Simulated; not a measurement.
Results of a calculation; reference values are marked as such.
The curium ion Cm+, configuration [Rn] 5f6 6d1.5 7s0.5 7p1 (fractional occupations, a model configuration). Code: a radial shooting solver on a logarithmic mesh with Libxc functionals. Model: Dirac Kohn-Sham, PBE, spin-unpolarised, spherical densities, point nucleus; open shells fill j = l - 1/2 first.

Normalised radial functions P(r) = r R(r) (large component), r in bohr:

```
   r/bohr * 6s1/2, o 5f5/2, + 6d5/2 (the largest magnitude, 1, reaches the edge; | marks zero, & curves that meet)
 0.002233                             &  *
 0.003076                             &   *
 0.004235                             &   *
  0.00588                             &   *
 0.008097                             &  *
  0.01115                             & *
  0.01536                            *&
  0.02132                          *  o+
  0.02936                        *    o+
  0.04043                        *    |o+
  0.05567                            *|o +
  0.07667                             |  o+*
   0.1064                             |  +   o*
   0.1466                             +*         o
   0.2018                    *    +   |             o
    0.278                     *  +    |           o
   0.3859                             +o      *
   0.5314                o            |      +        *
   0.7318    o                      * |       +
    1.008   o *                      +|
    1.388  *      o       +           |
    1.927           +  *  o           |
    2.653            +           o*   |
    3.654                  +        o*|
    5.032                        +    &
    6.985                           + &
    9.619                             &
    13.25                             &
```

6s1/2: eigenvalue -66.772 eV, 5 radial nodes at r = 0.0142, 0.0591, 0.152, 0.334, 0.716 bohr, <r> = 1.33 bohr, 90 % of the charge inside 1.89 bohr. 5f5/2: eigenvalue -18.877 eV, 1 radial node at r = 0.398 bohr, <r> = 1.17 bohr, 90 % of the charge inside 1.85 bohr. 6d5/2 (empty): eigenvalue -9.656 eV, 3 radial nodes at r = 0.149, 0.392, 0.988 bohr, <r> = 2.66 bohr, 90 % of the charge inside 4.07 bohr.

The calculation behind this needed 0.35 s (wall time) on one thread (processor not recorded).
